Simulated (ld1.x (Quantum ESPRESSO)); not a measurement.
## Before and after: TM potential for thorium (Th)

thorium, norm-conserving Troullier–Martins (Kleinman–Bylander form), made with ld1.x (Quantum ESPRESSO) 7.5 (BLYP, scalar-relativistic). Core [Rn], reference 5f0 6d2 7s2 7p0. Waves: 7p (bound, empty): rc 4.20 bohr; 6d (bound): rc 3.10 bohr; 5f (bound, empty): rc 1.35 bohr; 7s (bound): rc 3.20 bohr. Local part: the s channel. Core correction: Bessel-smoothed model core inside 0.90 bohr.

Change: all radii but the core radius scaled by about 0.79 (s 2.54, p 3.34, d 2.46, f 1.08 bohr).

Cutoffs: the cutoffs (Ry, on a coarse ladder) from which the occupation-weighted sum of valence levels, in a spherical-Bessel basis at the reference potential, stays within 10 and 1 mRy of its value at 400 Ry; they do not see the model core or the augmentation charge, which bear on the density cutoff. Errors are all-electron minus pseudo energies relative to the spin-unpolarised reference configuration.

Question: What does the change do?

Answer: The potential gets harder (8 Ry and 12 Ry → 21 Ry and 50 Ry); a bound ghost appears in p, s, which as a rule spoils a file; of the 7 tests that both files solve, the error grows in 3 and shrinks in 2 by more than 15 % and 0.3 meV (median size 29.4 → 26.0 meV). A smaller radius makes the pseudo-wave follow the all-electron one further in, where it bends more sharply, so more plane waves are needed.

| quantity | base | changed |
| --- | --- | --- |
| cutoff, loose | 8 Ry | 21 Ry |
| cutoff, tight | 12 Ry | 50 Ry |
| loose cutoff by channel (10 mRy a level) | d 8 Ry, s 6 Ry | d 8 Ry, s 10 Ry |
| bound ghosts | none | p, s (extra level of the local part) |
| error for 5f0 6d2 7s1 7p0, meV [ΔE 6.77 eV] | -7.4 | +5.3 |
| error for 5f0 6d2 7s0 7p0, meV [ΔE 18.96 eV] | -48 | -94 |
| error for 5f0 6d1 7s0 7p0, meV [ΔE 37.68 eV] | -239 | -343 |
| error for 5f0 6d3 7s0 7p0, meV [ΔE 7.79 eV] | -49 | -58 |
| error for 5f0 6d2.5 7s1.5 7p0, meV [ΔE 0.71 eV] | -8.6 | -7.6 |
| error for 5f0 6d2 7s1 7p1, meV [ΔE 3.24 eV] | -6.2 | -1.2 |
| error for 5f0 6d3 7s1 7p0, meV [ΔE 1.46 eV] | -29 | -26 |

Base: The cutoffs count occupied waves only; the empty 5f level needs 100 Ry at the loose tolerance. Changed file: The cutoffs count occupied waves only; the empty 5f level needs 120 Ry at the loose tolerance. These tests converged, but a pseudo level misses the all-electron one widely, so the file describes the atom poorly there or has found another state: 5f0 6d1 7s0 7p0: empty 7s by 3.5 eV (a node warning on the way). A true bound ghost makes a file unfit for plane-wave use even where its test errors are small: the radial tests pick states by their node count and pass the ghost by.

Time and hardware: of two timed runs behind this, the shorter needed 2.2 s of wall time and the longer 2.3 s, on one thread (processor not recorded).
